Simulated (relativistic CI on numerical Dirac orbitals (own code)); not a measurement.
Computed by Dirac-Coulomb-Breit CI, orbitals from a KLI potential per configuration, model QED (radiative potential, 1s self-energy scaled to tabulated hydrogen-like ionisation energies), unscaled Slater integrals (own radial code, finite nucleus).

The strongest absorption lines from the ground level of an ion, among the configurations computed and to levels below about 380 eV (vacuum wavelength in Å, gf): 32.753 (0.04), 33.769 (0.41), 34.095 (0.89), 34.164 (1.6), 34.919 (0.3), 35.014 (0.096), 35.024 (0.84), 35.122 (0.17).

Problem. Which ion is it?
A. Rf⁵⁶⁺
B. Cm⁴⁶⁺
C. Ra⁴⁰⁺
D. Cm⁴⁸⁺

Solution. D. Cm⁴⁸⁺ has 48 electrons and the ground level 4s2.4p6.4d10.4f2 3H_4; the strongest line goes to 4s2.4p6.4d9.4f3 3I°_5. The pattern of lines fixes the number of electrons, and along that sequence the line energies rise steadily with the charge (about as its square where n changes within one kind of shell, about linearly where n is kept but much faster in heavy ions where fine structure, which grows about as Z⁴, sets the gap, and irregularly where shells cross), which fixes Z. Configurations outside the model, such as inner-shell arrays, can give stronger lines. At this charge energies of transitions that change n are usually good to better than 1 %, and those within a shell (Δn = 0) to a few per cent.

LS names give the leading component of a level, which can be under half, so a name can repeat, a term be missing and a line seem to break the LS rules.

The run behind this took 1.6 s of wall time on one thread (processor not recorded).
